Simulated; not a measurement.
Results of a calculation; reference values are marked as such.
Species: Fm77+. Configuration: [Ar] 3d5 (the NIST ground configuration).

Level of theory: scalar-relativistic Kohn-Sham, PBE, spin-polarised, spherical densities, finite nucleus; open shells are filled with parallel spins first (spin-orbit coupling, left out, can overturn this in heavy ions); Fermi nuclear charge, rms radius 5.89 fm (estimated from 0.836 A^(1/3) + 0.57 fm) (a radial shooting solver on a logarithmic mesh with Libxc functionals).

Energy parts (hartree):
total: -27902.7008
kinetic: 35382.0350
electron-nucleus: -66019.7402
Hartree: 3047.2023
exchange-correlation: -312.1979

Orbitals (lengths in bohr, moments of r in powers of bohr; <r^-3> diverges for s and p1/2):
| orbital | occ. | eigenvalue (hartree) | <r^-3> |
|---|---|---|---|
| 1s up | 1 | -5470.428 | - |
| 1s down | 1 | -5470.414 | - |
| 2s up | 1 | -1239.017 | - |
| 2s down | 1 | -1237.852 | - |
| 2p up | 3 | -1040.720 | 69020 |
| 2p down | 3 | -1039.671 | 69180 |
| 3s up | 1 | -468.8227 | - |
| 3s down | 1 | -467.2213 | - |
| 3p up | 3 | -413.1353 | 19160 |
| 3p down | 3 | -411.6188 | 19040 |
| 3d up | 5 | -375.8940 | 1994 |
| 3d down | 0 | -373.9905 | 1988 |

The highest occupied level is 3d up at -10228.6 eV. Summed over all electrons, <r^2> = 0.2560 bohr^2, which gives a Langevin (diamagnetic) susceptibility term of -0.203 x 10^-6 cm^3/mol. The density falls to 0.001 e/bohr^3 at r = 0.44 bohr. Spin moment in Bohr magnetons: 5. The spin density at the nucleus is -631 e/bohr^3 (1s -84, 2s -1699, 3s 1153). For comparison, the ionisation energy in NIST's Atomic Spectra Database is 10160 eV (theoretical). In exact Kohn-Sham theory the highest level is minus the ionisation energy, but local and semilocal functionals leave it too shallow, through self-interaction and a potential that decays too fast; potentials with the right tail come closer. The electron density at the nucleus is 1.357e+07 e/bohr^3 (large components only).

Timing: the calculation behind this took 0.14 s (wall time) on one thread (processor not recorded).
